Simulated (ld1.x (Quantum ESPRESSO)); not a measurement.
**Before and after: TM potential for protactinium (Pa)**

Pa (Z = 91), norm-conserving Troullier–Martins (Kleinman–Bylander form), made with ld1.x (Quantum ESPRESSO) 7.5 (PBE, scalar-relativistic). Core [Rn], reference 5f2 6d2 7s1 7p0. Waves: 7s (bound): rc 3.10 bohr; 7p (bound, empty): rc 4.20 bohr; 6d (bound): rc 3.95 bohr; 5f (bound): rc 1.35 bohr. Local part: the f channel. Core correction: Bessel-smoothed model core, default radius (core density twice the valence density).

Change: local potential all-electron potential smoothed inside 2.10 bohr (lloc = -1).

Cutoffs: the cutoffs (Ry, on a coarse ladder) from which the occupation-weighted sum of valence levels, in a spherical-Bessel basis at the reference potential, stays within 10 and 1 mRy of its value at 400 Ry; they do not see the model core or the augmentation charge, which bear on the density cutoff. Errors are all-electron minus pseudo energies relative to the spin-unpolarised reference configuration.

Predict the effect on cutoff, ghosts and configuration errors.

The potential gets neither clearly harder nor softer (100 Ry and 120 Ry → 100 Ry and 120 Ry); the bound ghosts move from d, p, s to p, s; of the 7 tests that both files solve, the error grows in 0 and shrinks in 1 by more than 15 % and 0.3 meV (median size 93.7 → 91.7 meV); the range in which the d phases agree narrows (upper end 3.5 → 0.8); the range in which the f phases agree narrows (upper end at the end of the scan → 2.5). In the separable form a ghost depends on how the local part lies against the semilocal potential of the channel, so the choice of the local part can create or remove one.

```csv
quantity,base,changed
"cutoff, loose",100 Ry,100 Ry
"cutoff, tight",120 Ry,120 Ry
bound ghosts,"s, p, d","s, p"
"error for 5f2 6d1 7s2 7p0, meV [ΔE -1.86 eV]",-13,-12
"error for 5f2 6d1 7s1 7p0, meV [ΔE 4.73 eV]",-19,-15
"error for 5f2 6d1 7s0 7p0, meV [ΔE 16.55 eV]",-94,-92
"error for 5f2 6d2 7s0 7p0, meV [ΔE 6.13 eV]",-15,-15
"error for 5f1 6d0 7s0 7p0, meV [ΔE 65.48 eV]",-2272,-2285
"error for 5f3 6d0 7s2 7p0, meV [ΔE -1.06 eV]",-158,-162
"error for 5f2 6d0 7s0 7p0, meV [ΔE 34.44 eV]",-416,-416
s: phases at 4.57 bohr within 0.05 rad from the reference energy up to (Ry; the scan ends near 5),0.6,0.4
p: phases at 4.57 bohr within 0.05 rad from the reference energy up to (Ry; the scan ends near 5),n/a,n/a
d: phases at 4.57 bohr within 0.05 rad from the reference energy up to (Ry; the scan ends near 5),3.5,0.8
f: phases at 4.57 bohr within 0.05 rad from the reference energy up to (Ry; the scan ends near 5),to the end of the scan,2.5
```

Base: These tests converged, but a pseudo level misses the all-electron one widely, so the file describes the atom poorly there or has found another state: 5f1 6d0 7s0 7p0: 5f by 3.1 eV (a node warning on the way). Changed file: These tests converged, but a pseudo level misses the all-electron one widely, so the file describes the atom poorly there or has found another state: 5f1 6d0 7s0 7p0: 5f by 3.1 eV (a node warning on the way); 5f2 6d0 7s0 7p0: empty 7s by 4.0 eV. A true bound ghost makes a file unfit for plane-wave use even where its test errors are small: the radial tests pick states by their node count and pass the ghost by.

Of two timed runs behind this, the shorter took 1.9 s of wall time and the longer 2.8 s, on one thread (processor not recorded).
